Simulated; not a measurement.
The numbers below are computed, except where a source is named.
Species: P III. Configuration: [He] 2s2 2p5 3s2 3p2 (not the ground configuration). Level of theory: non-relativistic Kohn-Sham, PBE, spin-polarised, spherical densities, point nucleus; open shells are filled with parallel spins first (a radial shooting solver on a logarithmic mesh with Libxc functionals).

Local quantities along the radius. ELF = 1/(1 + alpha^2) is the electron localisation function; alpha = (tau - tau_W)/tau_unif compares the Pauli kinetic energy density with that of the uniform gas (summed over spins); -r V(r) is the screened charge that the Kohn-Sham potential of spin up presents (atomic units).

| r (bohr) | ELF | alpha | -r V(r) |
|---|---|---|---|
| 0.00424 | 1.000 | 0.008515 | 14.87 |
| 0.00539 | 1.000 | 0.008920 | 14.82 |
| 0.006853 | 1.000 | 0.009465 | 14.76 |
| 0.008642 | 1.000 | 0.01018 | 14.69 |
| 0.01099 | 1.000 | 0.01120 | 14.60 |
| 0.01397 | 1.000 | 0.01265 | 14.47 |
| 0.01775 | 1.000 | 0.01478 | 14.32 |
| 0.02257 | 1.000 | 0.01804 | 14.13 |
| 0.02869 | 0.999 | 0.02325 | 13.89 |
| 0.03648 | 0.999 | 0.03217 | 13.60 |
| 0.04637 | 0.998 | 0.04865 | 13.24 |
| 0.05848 | 0.994 | 0.08057 | 12.83 |
| 0.07434 | 0.977 | 0.1543 | 12.33 |
| 0.0945 | 0.897 | 0.3383 | 11.75 |
| 0.1201 | 0.608 | 0.8023 | 11.09 |
| 0.1527 | 0.270 | 1.644 | 10.35 |
| 0.1942 | 0.214 | 1.918 | 9.529 |
| 0.2468 | 0.425 | 1.162 | 8.727 |
| 0.3138 | 0.726 | 0.6144 | 7.869 |
| 0.3957 | 0.845 | 0.4280 | 7.008 |
| 0.503 | 0.845 | 0.4280 | 6.145 |
| 0.6395 | 0.641 | 0.7489 | 5.341 |
| 0.8129 | 0.161 | 2.281 | 4.623 |
| 1.033 | 0.125 | 2.645 | 4.007 |
| 1.314 | 0.638 | 0.7538 | 3.704 |
| 1.67 | 0.886 | 0.3583 | 3.351 |
| 2.123 | 0.863 | 0.3981 | 2.990 |
| 2.677 | 0.684 | 0.6802 | 2.664 |
| 3.404 | 0.263 | 1.676 | 2.513 |
| 4.327 | 0.026 | 6.064 | 2.370 |
| 5.501 | 0.001 | 35.34 | 2.172 |

On this mesh the ELF has minima near r = 0.17, 0.92 bohr, which separate the shells, and maxima near 0.45 (0.86), 1.9 (0.89).

Time and hardware: the run behind this took 0.13 s on one thread (processor not recorded).
